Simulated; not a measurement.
Bi LXXXI, configuration 2s1 3d2 (not the ground configuration). Calculated with a radial shooting solver on a logarithmic mesh with Libxc functionals: Dirac Kohn-Sham, LDA (Slater exchange, Perdew-Wang correlation), spin-unpolarised, spherical densities, point nucleus; open shells fill j = l - 1/2 first.

Normalised radial functions P(r) = r R(r) (large component), r in bohr:

r          3d5/2
0.001547  0.0002
0.001905  0.0004
0.002346  0.0007
0.002888  0.0013
0.003556  0.0023
0.004378  0.0041
0.00539   0.0074
0.006637  0.0132
0.008171  0.0232
0.01006   0.0406
0.01239   0.0702
0.01525   0.1195
0.01863   0.1960
0.02293   0.3207
0.02824   0.5106
0.03477   0.7862
0.0428    1.1613
0.0527    1.6304
0.06489   2.1504
0.07989   2.6270
0.09836   2.9211
0.1211    2.8933
0.1491    2.4859
0.1836    1.7927
0.226     1.0421
0.2783    0.4646
0.3426    0.1494
0.4218    0.0322

3d5/2 (empty): eigenvalue -10015.1 eV, 0 radial nodes, <r> = 0.126 bohr, 90 % of the charge inside 0.191 bohr.

Timing: the run behind this took 0.03 s of wall time on one thread of Arm Neoverse N1. The host was shared, so the time is rough.
